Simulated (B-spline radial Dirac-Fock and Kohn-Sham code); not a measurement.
The M4-N67N67 Auger spectrum of Pu

System: neutral plutonium, configuration [Rn] 5f5 6d1 7s2 (not the ground configuration).

Input file task.json (cfg lists n, l and occupation; rrms is the nuclear radius in fm):

```json
{"items": [{
  "Z": 94,
  "q": 0,
  "cfg": [[1, 0, 2], [2, 0, 2], [2, 1, 6], [3, 0, 2], [3, 1, 6], [3, 2, 10], [4, 0, 2], [4, 1, 6], [4, 2, 10], [4, 3, 14], [5, 0, 2], [5, 1, 6], [5, 2, 10], [5, 3, 5], [6, 0, 2], [6, 1, 6], [6, 2, 1], [7, 0, 2]],
  "A": 244,
  "rrms": 5.8948,
  "do": ["binding", "quiet", "double"]
}]}
```

Launch: `python xray_run.py task.json out`

Model: Dirac-Fock (average of configuration) total-energy differences with a finite nucleus, the Breit interaction including its frequency dependence, and self-energy and vacuum-polarisation corrections. Program: an atomic code on a B-spline grid. The two-hole levels come from diagonalising the Coulomb interaction among the jj configurations; intensities are independent-particle Coulomb rates. Kinetic energies are from the vacuum level. No correlation. Open outer shells are spectators and are not coupled to the holes.

| kinetic energy (eV) | J | leading jj holes (weight) | leading LS term (weight) |
| --- | --- | --- | --- |
| 3037.2 | 0 | N6N6 (0.93) | ¹S0 (0.69) |
| 3049.7 | 2 | N6N6 (0.93) | ¹D2 (0.48) |
| 3055.0 | 4 | N6N6 (0.99) | ³H4 (0.66) |
| 3057.5 | 1 | N6N7 (1.00) | ³P1 (1.00) |
| 3059.2 | 6 | N6N7 (0.97) | ¹I6 (0.95) |
| 3060.9 | 2 | N6N7 (0.89) | ³P2 (0.57) |
| 3064.0 | 0 | N7N7 (0.93) | ³P0 (0.69) |
| 3066.0 | 3 | N6N7 (1.00) | ³F3 (1.00) |
| 3066.4 | 4 | N6N7 (0.99) | ³F4 (0.36) |
| 3068.3 | 5 | N6N7 (1.00) | ³H5 (1.00) |
| 3072.9 | 2 | N7N7 (0.95) | ¹D2 (0.52) |
| 3078.4 | 4 | N7N7 (1.00) | ³F4 (0.60) |
| 3079.9 | 6 | N7N7 (0.97) | ³H6 (0.95) |

The intensity is shared as follows: 3059.2 eV 50.9 %, 3055.0 eV 20.5 %, 3068.3 eV 11.1 %, 3066.4 eV 7.4 %, 3049.7 eV 4.3 %, 3066.0 eV 2.6 %, 3060.9 eV 1.0 %, 3037.2 eV 0.8 %, 3057.5 eV 0.5 %, 3072.9 eV 0.3 %, 3079.9 eV 0.3 %, 3078.4 eV 0.2 %, 3064.0 eV 0.0 %.

The strongest line, by its leading LS label ¹I6, lies at 3059.2 eV. The mean weight of the leading component is 0.97 in jj and 0.73 in LS coupling, so jj labels describe these levels better.

Values without a named source are computed, but for edge energies of neutral atoms, which are taken from tables.
